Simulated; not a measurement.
Values are calculated unless marked as measured or tabulated.
All-electron atom: Kr I in [Ar] 3d10 4s2 4p4 5s2 (not the ground configuration). Level of theory: Dirac Kohn-Sham, LDA (Slater exchange, Perdew-Zunger correlation), spin-unpolarised, spherical densities, finite nucleus; open shells are shared between the two j in proportion to 2j + 1; Fermi nuclear charge, rms radius 4.1884 fm (a radial shooting solver on a logarithmic mesh with Libxc functionals).

Unscreened Slater integrals over Kohn-Sham orbitals (eV). Large and small components are both included. Empty in this configuration: 4d3/2.

| integral | value |
|---|---|
| F0(5s1/2,5s1/2) | 5.3470 |
| F0(5s1/2,4p3/2) | 6.7484 |
| G1(5s1/2,4p3/2) | 0.52460 |
| F0(5s1/2,4p1/2) | 6.7623 |
| G1(5s1/2,4p1/2) | 0.49879 |
| F0(5s1/2,4s1/2) | 6.8561 |
| G0(5s1/2,4s1/2) | 0.29347 |
| F0(5s1/2,4d3/2) | 5.7246 |
| G2(5s1/2,4d3/2) | 2.2269 |
| F0(4p3/2,4p3/2) | 13.792 |
| F2(4p3/2,4p3/2) | 7.2008 |
| F0(4p3/2,4p1/2) | 13.928 |
| G2(4p3/2,4p1/2) | 7.2654 |
| F0(4p3/2,4s1/2) | 14.862 |
| G1(4p3/2,4s1/2) | 9.8502 |
| F0(4p3/2,4d3/2) | 8.4227 |
| F2(4p3/2,4d3/2) | 3.2177 |
| G1(4p3/2,4d3/2) | 3.4942 |
| G3(4p3/2,4d3/2) | 2.0682 |
| F0(4p1/2,4p1/2) | 14.069 |
| F0(4p1/2,4s1/2) | 15.038 |
| G1(4p1/2,4s1/2) | 10.069 |
| F0(4p1/2,4d3/2) | 8.4538 |
| G1(4p1/2,4d3/2) | 3.4079 |
| F0(4s1/2,4s1/2) | 16.256 |
| F0(4s1/2,4d3/2) | 8.6601 |
| G2(4s1/2,4d3/2) | 2.0505 |
| F0(4d3/2,4d3/2) | 6.4561 |
| F2(4d3/2,4d3/2) | 2.9983 |

Run time: the calculation behind this took 0.11 s (wall time) on one thread of Arm Neoverse V2. The host was shared with other jobs.
